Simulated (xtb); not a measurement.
NO2, charge -1, singlet, from a rough starting geometry (a state made from the parent by changing its charge); GFN2-xTB run with xtb.

xtb was given this input:
```
$ xtb mol.xyz --gfn 2 --chrg -1 --opt vtight --json

# file mol.xyz
3

O      1.12182375    -0.24843735    -0.02552532
N      0.02527351     0.47538970    -0.01261821
O     -1.11064037    -0.23311471    -0.03569424
```

The log (banner, timings and long lists left out):

```
   ID    Z sym.   atoms
    1    8 O      1, 3
    2    7 N      2

           -------------------------------------------------
          |                Calculation Setup                |
           -------------------------------------------------

           -------------------------------------------------
          |                 G F N 2 - x T B                 |
           -------------------------------------------------

          ...................................................
          :                      SETUP                      :
          :.................................................:
          :  # basis functions                  12          :
          :  # atomic orbitals                  12          :
          :  # shells                            6          :
          :  # electrons                        18          :
          :  max. iterations                   250          :
          :  Hamiltonian                  GFN2-xTB          :
          :  restarted?                      false          :
          :  GBSA solvation                  false          :
          :  PC potential                    false          :
          :  electronic temp.          300.0000000     K    :
          :  accuracy                    1.0000000          :
          :  -> integral cutoff          0.2500000E+02      :
          :  -> integral neglect         0.1000000E-07      :
          :  -> SCF convergence          0.1000000E-05 Eh   :
          :  -> wf. convergence          0.1000000E-03 e    :
          :  Broyden damping             0.4000000          :
          :  net charge                         -1          :
          :  unpaired electrons                  0          :
          ...................................................

 iter      E             dE          RMSdq      gap      omega  full diag
   1    -11.0614001 -0.110614E+02  0.986E+00    2.57       0.0  T
   2    -11.1529229 -0.915228E-01  0.328E+00    1.85       1.0  T
   3    -11.1564532 -0.353030E-02  0.196E+00    1.88       1.0  T
   4    -11.1563836  0.696554E-04  0.416E-01    1.75       1.0  T
   5    -11.1567192 -0.335612E-03  0.129E-01    1.75       1.0  T
   6    -11.1567183  0.883117E-06  0.448E-02    1.75       1.3  T
   7    -11.1567201 -0.178889E-05  0.460E-03    1.75      12.5  T
   8    -11.1567201 -0.100429E-07  0.335E-04    1.75     172.4  T
   9    -11.1567201 -0.378275E-10  0.162E-04    1.75     355.7  T

[...]
         :: total energy             -11.144236263406 Eh    ::
 * total energy  :   -11.1442363 Eh     change       -0.7476686E-11 Eh
 * total energy  :   -11.1503465 Eh     change       -0.6110274E-02 Eh
 * total energy  :   -11.1508036 Eh     change       -0.4570383E-03 Eh
 * total energy  :   -11.1508241 Eh     change       -0.2053369E-04 Eh
 * total energy  :   -11.1508249 Eh     change       -0.8216025E-06 Eh
 * total energy  :   -11.1508249 Eh     change       -0.2379746E-08 Eh
   *** GEOMETRY OPTIMIZATION CONVERGED AFTER 6 ITERATIONS ***
         :: total energy             -11.150824932943 Eh    ::
[...]
         8        2.0000           -0.1665608              -4.5324
         9        2.0000           -0.1025627              -2.7909 (HOMO)
        10                         -0.0359727              -0.9789 (LUMO)
        11                          0.3867990              10.5253
        12                          0.5111260              13.9084
      -------------------------------------------------------------
                  HL-Gap            0.0665900 Eh            1.8120 eV
             Fermi-level           -0.0692677 Eh           -1.8849 eV

     #   Z          covCN         q      C6AA      α(0)
     1   8 O        0.923    -0.539    24.633     6.656
     2   7 N        1.844     0.078    20.528     6.715
     3   8 O        0.923    -0.539    24.632     6.656

 Mol. C6AA /au·bohr⁶  :        208.656898
 Mol. C8AA /au·bohr⁸  :       4331.766662
 Mol. α(0) /au        :         20.026598

Wiberg/Mayer (AO) data.
largest (>0.10) Wiberg bond orders for each atom

 ---------------------------------------------------------------------------
     #   Z sym  total        # sym  WBO       # sym  WBO       # sym  WBO
 ---------------------------------------------------------------------------
     1   8 O    1.822 --     2 N    1.496     3 O    0.326
     2   7 N    2.993 --     3 O    1.496     1 O    1.496
     3   8 O    1.822 --     2 N    1.496     1 O    0.326
 ---------------------------------------------------------------------------

Topologies differ in total number of bonds
Writing topology from bond orders to xtbtopo.mol

molecular dipole:
                 x           y           z       tot (Debye)
 q only:       -0.018       0.519       0.059
   full:       -0.020       0.331       0.055       0.854
molecular quadrupole (traceless):
                xx          xy          yy          xz          yz          zz
 q only:       -4.473       0.079       2.136      -0.029      -0.041       2.337
  q+dip:       -5.776       0.085       2.158      -0.041      -0.059       3.619
   full:       -5.626       0.077       1.457      -0.043      -0.091       4.169

optimized geometry written to: xtbopt.xyz

           -------------------------------------------------
          | TOTAL ENERGY              -11.150824932943 Eh   |
          | GRADIENT NORM               0.000039705173 Eh/α |
          | HOMO-LUMO GAP               1.812004887144 eV   |
           -------------------------------------------------
```
